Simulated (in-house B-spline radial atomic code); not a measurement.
# Binding energies in Ru²⁷⁺

NIST's tabulated ground configuration is [Ne] 3s2 3p5; each binding energy is the energy of the ion with one electron taken from that subshell, relaxed, less that of the parent. Level of theory: Dirac-Hartree-Fock, average of configuration, Fermi nucleus of rms radius 4.4809 fm; calculated with an all-electron radial atomic-structure program (B-spline basis). Energies include first-order Breit, QED and recoil terms.

```tsv
subshell	X-ray name	binding energy (eV)	-ε (eV)	relaxation (eV)
2s	L1	4513.6	4527.0	6.8
3s	M1	1635.6	1637.9	0.8
3p	M2,3	1521.7	1523.6	0.9
```

Relaxation = -ε minus the binding energy without Breit, QED and recoil terms.

(1) What does it cost to remove two 3p electrons?

(2) What does it cost to remove two 3s electrons?

Answers

(1) 3108.8 eV, which is 65.39 eV more than the two single binding energies together.

(2) 3337.8 eV, which is 66.54 eV more than the two single binding energies together.

Cost: 12 timed runs behind this took 0.28 to 0.62 s of wall time each (median 0.33 s), on one thread (processor not recorded).
